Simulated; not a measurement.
All-electron atom: the chlorine ion Cl7+ in [Ne] (the NIST ground configuration). Method: non-relativistic Kohn-Sham, TPSS, spin-unpolarised, spherical densities, point nucleus; meta-GGA in the generalised Kohn-Sham scheme; computed with a radial shooting solver on a logarithmic mesh with Libxc functionals.

Radial electron density D(r) = 4 pi r^2 rho(r):

| r (bohr) | D(r) (e/bohr) |
|---|---|
| 0.002958 | 0.3188 |
| 0.003613 | 0.4652 |
| 0.004413 | 0.6753 |
| 0.005348 | 0.9605 |
| 0.006531 | 1.376 |
| 0.007978 | 1.955 |
| 0.009744 | 2.747 |
| 0.01181 | 3.760 |
| 0.01442 | 5.133 |
| 0.01761 | 6.873 |
| 0.02151 | 8.987 |
| 0.02607 | 11.32 |
| 0.03184 | 13.90 |
| 0.03889 | 16.39 |
| 0.0475 | 18.38 |
| 0.05755 | 19.42 |
| 0.07029 | 19.28 |
| 0.08585 | 17.89 |
| 0.1049 | 15.72 |
| 0.1271 | 13.80 |
| 0.1552 | 13.00 |
| 0.1895 | 13.99 |
| 0.2315 | 16.29 |
| 0.2828 | 18.38 |
| 0.3426 | 18.56 |
| 0.4185 | 16.09 |
| 0.5111 | 11.57 |
| 0.6243 | 6.651 |
| 0.7564 | 3.044 |
| 0.9239 | 0.9977 |
| 1.128 | 0.2269 |
| 1.378 | 0.03292 |

D(r) has 2 maxima, at r = 0.0623, 0.316 bohr, and minima at 0.154 bohr, inside which lie 2.19 electrons.

Time and hardware: the calculation behind this needed 0.03 s of wall time on one thread (processor not recorded).
